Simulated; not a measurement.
Cm LXVIII, 29 electrons, occupied as [Ar] 3d10 4s1 (the NIST ground configuration).

Method: scalar-relativistic Kohn-Sham, exchange-only LDA, spin-polarised, spherical densities, point nucleus; open shells are filled with parallel spins first (spin-orbit coupling, left out, can overturn this in heavy ions); computed with a radial shooting solver on a logarithmic mesh with Libxc functionals.

Energy parts (eV):
| part | energy |
|---|---|
| total | -737630.26 |
| kinetic | 905505.49 |
| electron-nucleus | -1742139.15 |
| Hartree | 107672.27 |
| exchange | -8668.87 |

Orbitals (lengths in bohr, moments of r in powers of bohr; <r^-3> diverges for s and p1/2; r(90%) holds 90 % of the orbital's charge):
orbital	occ.	eigenvalue (eV)	<r>	<r^-3>	<1/r>	r(90%)
1s up	1	-133317.4	0.01278	-	133.3	0.0238
1s down	1	-133315.0	0.01278	-	133.3	0.0238
2s up	1	-28837.64	0.05354	-	31.48	0.0838
2s down	1	-28836.20	0.05354	-	31.48	0.0838
2p up	3	-24360.39	0.05050	57420	25.57	0.0827
2p down	3	-24359.05	0.05050	57420	25.57	0.0827
3s up	1	-10372.38	0.1360	-	11.78	0.199
3s down	1	-10370.15	0.1360	-	11.78	0.199
3p up	3	-9124.888	0.1402	14900	10.15	0.209
3p down	3	-9122.381	0.1402	14910	10.15	0.209
3d up	5	-8171.512	0.1269	1603	9.366	0.195
3d down	5	-8169.333	0.1269	1604	9.369	0.195
4s up	1	-5194.493	0.2665	-	5.832	0.377
4s down	0	-5179.017	0.2662	-	5.843	0.376
4p up	0	-4720.318	0.2788	5494	5.217	0.397
4p down	0	-4704.179	0.2786	5513	5.224	0.397
5s up	0	-3111.226	0.4413	-	3.486	0.612
5s down	0	-3100.368	0.4424	-	3.473	0.613

The highest occupied level is 4s up at -5194.5 eV. Spin moment in Bohr magnetons: 1. For comparison, the ionisation energy in NIST's Atomic Spectra Database is 5200 eV (theoretical). In exact Kohn-Sham theory the highest level is minus the ionisation energy, but local and semilocal functionals leave it too shallow, through self-interaction and a potential that decays too fast; potentials with the right tail come closer.

The run behind this took 0.23 s of wall time on one thread (processor not recorded).
